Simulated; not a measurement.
Species: Pd. Configuration: [Kr] 4d10 (the NIST ground configuration). Calculated with a radial shooting solver on a logarithmic mesh with Libxc functionals: non-relativistic Kohn-Sham, PBE, spin-polarised, spherical densities, point nucleus; relativity is left out, which matters for an element this heavy.

Unscreened Slater integrals over Kohn-Sham orbitals (cm^-1). They are taken over the spin-up orbitals.

| integral | value |
|---|---|
| F0(4d,4d) | 129430 |
| F2(4d,4d) | 61689 |
| F4(4d,4d) | 39526 |
| F0(4d,4p) | 151810 |
| F2(4d,4p) | 71931 |
| G1(4d,4p) | 89622 |
| G3(4d,4p) | 54254 |
| F0(4d,4s) | 155810 |
| G2(4d,4s) | 65614 |
| F0(4d,3d) | 181820 |
| F2(4d,3d) | 31973 |
| F4(4d,3d) | 13700 |
| G0(4d,3d) | 9762.3 |
| G2(4d,3d) | 11235 |
| G4(4d,3d) | 8529.5 |
| F0(4p,4p) | 186840 |
| F2(4p,4p) | 97740 |
| F0(4p,4s) | 193900 |
| G1(4p,4s) | 132020 |
| F0(4p,3d) | 243230 |
| F2(4p,3d) | 56013 |
| G1(4p,3d) | 17595 |
| G3(4p,3d) | 17126 |
| F0(4s,4s) | 201860 |
| F0(4s,3d) | 258750 |
| G2(4s,3d) | 19852 |
| F0(3d,3d) | 558500 |
| F2(3d,3d) | 278060 |
| F4(3d,3d) | 177340 |

The calculation behind this took 0.19 s (wall time) on one thread (processor not recorded).
